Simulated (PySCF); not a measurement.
# Spin-rotation constants: SMILES C#C[C@@]1(C#N)C=C[C@H]1F, C7H4FN

Molfile (atoms numbered from 1):
```
C7H4FN
     RDKit          3D

 13 13  0  0  0  0  0  0  0  0999 V2000
    1.9619    0.9320    1.5467 C   0  0  0  0  0  0  0  0  0  0  0  0
    1.2215    0.4930    0.7160 C   0  0  0  0  0  0  0  0  0  0  0  0
    0.3188   -0.0381   -0.2814 C   0  0  1  0  0  0  0  0  0  0  0  0
    0.9420   -0.0179   -1.5836 C   0  0  0  0  0  0  0  0  0  0  0  0
    1.4158   -0.0093   -2.6232 N   0  0  0  0  0  0  0  0  0  0  0  0
   -0.3699   -1.3502    0.0791 C   0  0  0  0  0  0  0  0  0  0  0  0
   -1.5893   -0.8263    0.1279 C   0  0  0  0  0  0  0  0  0  0  0  0
   -1.1445    0.5578   -0.2643 C   0  0  1  0  0  0  0  0  0  0  0  0
   -1.3559    1.5438    0.6531 F   0  0  0  0  0  0  0  0  0  0  0  0
    2.6100    1.3185    2.2750 H   0  0  0  0  0  0  0  0  0  0  0  0
    0.0498   -2.3278    0.2174 H   0  0  0  0  0  0  0  0  0  0  0  0
   -2.5671   -1.2067    0.3511 H   0  0  0  0  0  0  0  0  0  0  0  0
   -1.4974    0.9316   -1.2313 H   0  0  0  0  0  0  0  0  0  0  0  0
  1  2  3  0
  3  2  1  1
  3  4  1  0
  4  5  3  0
  3  6  1  0
  6  7  2  0
  7  8  1  0
  8  9  1  0
  8  3  1  0
  1 10  1  0
  6 11  1  0
  7 12  1  0
  8 13  1  6
M  END
```

The calculation used GIAO PW91/pcseg-1 magnetisability, rotational g tensor and spin-rotation constants, non-relativistic, gas phase (PySCF 2.14.0). Geometry: GFN2-xTB.

**Question.** Give the nuclear spin-rotation constants along the inertial axes (H = +C I·J) beside the isotropic shieldings.

**Answer.** Rotational constants 2.0368, 1.6737, 1.2689 GHz. A star marks the isotopologue with that one atom substituted, in its own axes.
| atom | isotope | Caa (kHz) | Cbb (kHz) | Ccc (kHz) | mean (kHz) | σ (ppm) |
| --- | --- | --- | --- | --- | --- | --- |
| N5 | 14N | 0.153 | 0.316 | 0.230 | 0.233 | -11.2 |
| F9 | 19F | 1.388 | 1.092 | 0.866 | 1.115 | 354.2 |
| H10 | 1H | -0.245 | 0.038 | -0.152 | -0.120 | 29.9 |
| H11 | 1H | -0.192 | -0.199 | 0.114 | -0.093 | 25.3 |
| H12 | 1H | 0.030 | -0.081 | -0.112 | -0.054 | 25.2 |
| H13 | 1H | -0.204 | -0.065 | 0.007 | -0.087 | 26.1 |
| C1 | 13C* | 0.601 | 0.108 | 0.376 | 0.362 | 116.2 |
| C2 | 13C* | 0.674 | -0.001 | 0.414 | 0.362 | 117.7 |
| C3 | 13C* | 0.388 | 0.300 | 0.217 | 0.302 | 142.4 |
| C4 | 13C* | 0.179 | 0.610 | 0.469 | 0.419 | 81.3 |
| C6 | 13C* | 0.564 | 0.416 | 0.570 | 0.517 | 47.8 |
| C7 | 13C* | 0.666 | 0.407 | 0.531 | 0.535 | 44.3 |
| C8 | 13C* | 0.474 | 0.381 | 0.378 | 0.411 | 94.1 |

For the geometry as given, no vibrational averaging.

Timing: the PySCF run behind this (13 atoms in its input) took 47 s of wall time on one thread of Arm Neoverse N1, with a peak memory of 0.47 GiB. The host was shared, so the time is rough.
